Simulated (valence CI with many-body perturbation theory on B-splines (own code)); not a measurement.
# Bh33+: key properties

Method: valence CI with perturbative core correlation (CI+MBPT): six valence electrons over a frozen Dirac-Fock core [Xe] 4f14, radial functions for each j: 7 s, 7 p, 8 d, 6 f, 4 g, 1 h, with the one-electron correlation potential Σ1 (screened to all orders), the two-electron term Σ2, the three-electron term Σ3, Breit, model QED; selected single and double excitations, second order for the rest, scaled by the run's own slope (own B-spline code, finite nucleus).

No measured spectrum was set against this ion. As an estimate, large intervals hold to a few tenths of a per cent, small ones and those within an open d or f shell to about a per cent. Not all symmetries were solved, so the list stops early. Among the levels kept, up to 460 cm⁻¹ of a level comes from second order outside the variational space, and about a tenth of that is noise between levels of different J, which matters for small intervals. Only levels of the ground parity were solved; by the run's estimate the other parity begins above the list, which can be wrong where configurations are misplaced.

Levels are named by their leading jj configuration (3d3/2^4 stands for four electrons in 3d with j = 3/2), which in mixed levels can hold well under half, so a name can repeat and another be missing.

Rates and lifetimes use the calculated energies. Strong lines usually hold to 10 to 20 %, long lifetimes can be off by a factor of two.

Question: What is the ground level?

Answer: (5d3/2^4 5d5/2^2) J=4, composition 41 % 5d6 3F + 27 % 5d6 5D + 15 % 5d6 1G, g = 1.231.

Question: Name the longest-lived excited levels whose lifetime is computed, and their main decay.

Answer: (5d3/2^4 5d5/2^2) J=2 at 17175 cm⁻¹ lives 257 s, mostly by E2 to (5d3/2^4 5d5/2^2) J=4; (5d3/2^4 5d5/2^2) J=0 at 61339 cm⁻¹ lives 597 ms, mostly by E2 to (5d3/2^4 5d5/2^2) J=2.

Question: What is the ionisation energy?

Answer: 1089.2 eV; NIST lists 1088 ± 5 eV (theoretical).

Question: How well does LS coupling describe the low levels?

Answer: Among the lowest 7 levels the leading LS term, summed over configurations, holds 49 % on average. For single configurations the figures are 49 % in LS and 98 % in jj coupling. Terms mix most in the J = 2 level at 17175 cm⁻¹, where the leading one holds 37 %.

The run behind this took 42 min (wall time) on one thread of Intel Xeon at 2.3 GHz. The host was shared, so the time is rough.
